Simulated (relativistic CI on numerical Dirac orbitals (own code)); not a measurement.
**Slater and spin-orbit integrals, Mt32+**

Calculated at this level of theory: Dirac-Coulomb-Breit CI, separate exchange-only KLI orbitals for each configuration, QED by a radiative potential, unscaled Slater integrals (own radial code, finite nucleus).

Slater integrals F^k, G^k are unscaled and averaged over j, outside the closed core [Kr] 4d10 4f14; ζ comes from projecting the Hamiltonian with its Breit term on Σ l·s of the shell.

- 5s²5p⁶5d⁹: ζ(5d) = 100250 cm⁻¹; <r>(5d) = 0.5658, <r^2>(5d) = 0.3602 (bohr units).
- 5s²5p⁶5d⁸5f: F^2(5d,5d) = 183460, F^4(5d,5d) = 127020, ζ(5d) = 100480, F^2(5d,5f) = 174520, F^4(5d,5f) = 119520, G^1(5d,5f) = 215490, G^3(5d,5f) = 138990, G^5(5d,5f) = 101880, ζ(5f) = 17683 cm⁻¹; <r>(5d) = 0.5655, <r^2>(5d) = 0.3599, <r>(5f) = 0.604, <r^2>(5f) = 0.4136 (bohr units).
- 5s²5p⁵5d¹⁰: ζ(5p) = 1.0494e+06 cm⁻¹; <r>(5p) = 0.5155, <r^2>(5p) = 0.2985 (bohr units).

Question: Give the Racah parameters of the d shell in 5s²5p⁶5d⁸5f.

Answer: B = F²/49 − 5F⁴/441 = 2304 cm⁻¹ and C = 35F⁴/441 = 10081 cm⁻¹.

Averages of the first 10 configurations, taken without configuration mixing, which lowers the lowest level and can move excited configurations by several eV; other configurations of the list can lie among them:

```tsv
Configuration	Parity	States	Average energy above the lowest level (eV)
5s²5p⁶5d⁹	even	10	14.0
5s²5p⁶5d⁸5f	odd	630	223.1
5s²5p⁵5d¹⁰	odd	6	266.2
5s²5p⁶5d⁸6s	even	90	246.0
5s²5p⁶5d⁸5g	even	810	424.1
5s²5p⁵5d⁹5f	even	840	473.6
5s5p⁶5d¹⁰	even	2	505.5
5s²5p⁶5d⁷5f6s	odd	3360	456.5
5s²5p⁶5d⁸6p	odd	270	346.8
5s²5p⁵5d⁹5g	odd	1080	674.9
```

Timing: the calculation behind this took 4.6 s (wall time) on one thread of Arm Neoverse N1. The host was shared with other jobs, which can slow a run.
